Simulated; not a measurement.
Born–Oppenheimer molecular dynamics of ClF₂H₃Si (7 atoms, charge 0, multiplicity 1). It starts at the highest image of a converged band, a first-order saddle point between two minima.

Level of theory: RKS PBE/def2-SVPD.

```json
{
  "ensemble": "NVE (velocity Verlet)",
  "time step": "0.5 fs",
  "steps asked": "200",
  "starting velocities drawn for": "300 K",
  "seed": "5377"
}
```

First frame:

```xyz
7
Properties=species:S:1:pos:R:3
Si -0.403 -0.101 -0.246
H 1.179 -0.647 0.027
F -0.436 -1.421 -1.252
F -1.345 -0.586 0.990
H -0.839 0.966 -1.174
H 1.221 0.168 0.520
Cl 0.624 1.621 1.135
```

(1) What does the run give?

(2) What happens to the structure?

(3) How do temperature and energy run in time?

## Answers

(1) All steps were run.

```yaml
steps_done: 200
time_covered: 100 fs
mean_temperature_over_the_second_half: 2136 K
spread_of_the_potential_energy_over_the_second_half: 56.7 meV per atom
mean_potential_energy_of_the_second_half_above_the_start: -169.5 meV per atom
```

The conserved energy stayed within 0.031 meV per atom of its start (net change -0.01 meV per atom), so the integration is sound. The kinetic energy rose, since the run started high on the potential surface and went downhill. It ends in pieces (ClF2HSi + H2), so much of that is their flight and rotation, not heat. A run of 0.1 ps of so small a system gives no equilibrium averages. The orbitals stay closed-shell, which can raise the energy where a bond breaks towards radicals; this wasn't checked here.

(2) Between its relaxed ends the band would form Si1–Cl7, H2–H6 and break Si1–H2, H6–Cl7. These pairs go: Si1–Cl7 2.43 → 2.08 Å, H2–H6 0.95 → 0.76 Å, Si1–H2 1.70 → 7.87 Å, H6–Cl7 1.69 → 8.54 Å. In the last frame they stand as after the step (other bonds may differ from the relaxed reactants and products). It ends as ClF2HSi + H2. Pairs count as bonded within 1.25 times the sum of covalent radii (0.12 Å more for H–H). Another seed would give other details.

(3) 
```csv
time (fs),T (K),potential energy less start (eV),conserved less start (meV/atom)
0,300,0.000,0.00
3,285,0.010,0.00
6,264,0.024,0.01
9,272,0.018,0.02
12,345,-0.029,0.02
15,495,-0.126,0.01
18,709,-0.264,0.00
21,932,-0.409,0.00
24,1145,-0.546,0.01
27,1372,-0.693,0.01
30,1625,-0.857,0.00
33,1894,-1.030,0.00
36,2152,-1.197,-0.01
39,2369,-1.337,-0.01
42,2520,-1.435,-0.01
45,2597,-1.485,-0.01
48,2619,-1.499,0.00
51,2636,-1.510,0.01
54,2708,-1.557,0.01
57,2839,-1.641,-0.01
60,2960,-1.720,-0.02
63,2989,-1.738,-0.03
66,2878,-1.666,-0.02
69,2642,-1.514,-0.02
72,2334,-1.315,-0.01
75,2016,-1.109,0.00
78,1745,-0.934,0.01
81,1547,-0.806,0.01
84,1429,-0.730,0.00
87,1376,-0.696,0.00
90,1375,-0.695,0.01
93,1444,-0.739,0.01
96,1594,-0.836,0.00
99,1805,-0.973,-0.01
```

Run time: 4.4 min on 2 threads of Intel(R) Xeon(R) Platinum 8488C (Sapphire Rapids), with other jobs on the host, peak memory 0.17 GiB.
